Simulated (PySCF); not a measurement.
Predicted microwave data (PySCF 2.14.0, PBE0-D3(BJ)/def2-SVP geometry optimisation, gas phase) for one isomer of C2H7BBrN:

| Property | Result |
| --- | --- |
| Rotational constants | A = 4926, B = 1665, C = 1324 MHz |
| Dipole components | \|μa\| = 2.08 D, \|μb\| = 5.71 D, \|μc\| = 1.20 D |
| Inertial defect | -24.49 u·Å² |
| κ | -0.81 |

Task: Which structure is it? (One computed conformer of each.)
A. `[CH3:1][CH2:2][B:3]([NH2:4])[Br:5]` with C1–C2–B3–N4 0°
B. `[CH2:1]=[CH:2][B@@H-:3]([NH3+:4])[Br:5]` with C1–C2–B3–N4 117°
C. `CN(C)BBr`

Result: B. It is C=C[B@@H-]([NH3+])Br, an asymmetric top, point group C1. The candidates at the same level (rigid rotor, commonest isotopes):

```csv
SMILES,A (MHz),B (MHz),C (MHz),μa (D),μb (D),μc (D),Δ (u·Å²),point group,rotor
CCB(N)Br,7128,1458,1229,2.22,1.75,0.00,-6.24,Cs,near-prolate asymmetric top
C=C[B@@H-]([NH3+])Br,4926,1665,1324,2.08,5.71,1.20,-24.49,C1,asymmetric top
CN(C)BBr,8913,1421,1245,2.95,0.67,0.00,-6.40,Cs,near-prolate asymmetric top
```

`CCB(N)Br` has A 45 % too high; `CN(C)BBr` has A 81 % too high. No structure here is proved a minimum.

Timing: 3 timed runs behind this (PBE0-D3(BJ)/def2-SVP geometry optimisation; inputs of 12 atoms) took 18 to 62 s of wall time each, on one thread of various Arm Neoverse and Intel Xeon processors. The hosts were shared with other jobs.
